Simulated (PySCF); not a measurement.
All of these have the formula C3H12OSi2. Method: TDDFT CAM-B3LYP/def2-SVPD, vertical, gas phase, core orbitals frozen in the response (PySCF). Geometries: GFN2-xTB; one conformer of each isolated species. Triplets are in the Tamm–Dancoff approximation.

A. `CC(C)[SiH2]O[SiH3]`
B. `CO[Si](C)(C)[SiH3]`
C. `CC(C)[Si@H](O)[SiH3]`
D. `C[C@H](CO)[SiH2][SiH3]`

Lowest singlet levels (six at most, fewer where fewer were computed) with oscillator strengths:

1. 6.49 eV (f 0.010); 6.90 eV (f 0.017); 7.29 eV (f 0.051); 7.57 eV (f 0.025); 7.72 eV (f 0.018); 8.08 eV (f 0.030); T1 6.03 eV
2. 7.06 eV (f 0.003); 7.36 eV (f 0.008); 7.58 eV (f 0.005); 7.99 eV (f 0.006); 8.34 eV (f 0.042); 8.37 eV (f 0.010); T1 6.80 eV
3. 6.97 eV (f 0.001); 7.01 eV (f 0.019); 7.51 eV (f 0.021); 7.62 eV (f 0.008); 7.69 eV (f 0.017); 7.98 eV (f 0.203); T1 6.26 eV
4. 6.63 eV (f 0.029); 6.95 eV (f 0.052); 7.17 eV (f 0.038); 7.44 eV (f 0.023); 7.81 eV (f 0.045); 7.88 eV (f 0.081); T1 5.87 eV

Question: Which spectrum belongs to which structure?

Answer: 1 = C, 2 = A, 3 = D, 4 = B.
- A: S1 at 7.06 eV, HOMO→LUMO (81%); Löwdin shares by element: HOMO carbon 34% or more, silicon 18% or more, oxygen 16% (atoms not listed hold the other 33%); LUMO silicon 46%, oxygen 9%, hydrogen 8% or more (atoms not listed hold the other 37%); HOMO -9.16 and LUMO 0.94 eV.
- B: S1 at 6.63 eV, HOMO→LUMO+1 (85%); Löwdin shares by element: HOMO silicon 40%, oxygen 26%, carbon 10% or more (atoms not listed hold the other 24%); LUMO silicon 34%, carbon 17% or more (atoms not listed hold the other 49%); HOMO -8.80 and LUMO 1.05 eV.
- C: S1 at 6.49 eV, HOMO→LUMO (88%); Löwdin shares by element: HOMO silicon 33%, carbon 28% or more, oxygen 10% (atoms not listed hold the other 30%); LUMO silicon 32%, oxygen 20%, hydrogen 10% or more (atoms not listed hold the other 38%); HOMO -9.02 and LUMO 0.61 eV.
- D: S1 at 6.97 eV, HOMO→LUMO (37%), HOMO-2→LUMO (33%); Löwdin shares by element: HOMO silicon 44%, carbon 16% or more, oxygen 7% (atoms not listed hold the other 33%); LUMO oxygen 32%, hydrogen 18% or more, carbon 12% or more, silicon 8% or more (atoms not listed hold the other 31%); HOMO -9.02 and LUMO 0.95 eV.
B and C have S1 within 0.14 eV of each other; their strongest listed levels stand at 7.88 eV (f 0.081) and 7.29 eV (f 0.051).
A and D have S1 within 0.10 eV of each other; their strongest listed levels stand at 8.34 eV (f 0.042) and 7.98 eV (f 0.203).

Cost: 4 timed runs behind this (TDDFT CAM-B3LYP/def2-SVPD; inputs of 18 atoms) needed 62 to 96 s of wall time each, on one thread of Arm Neoverse N1 or Arm Neoverse V1. The hosts were shared with other jobs.
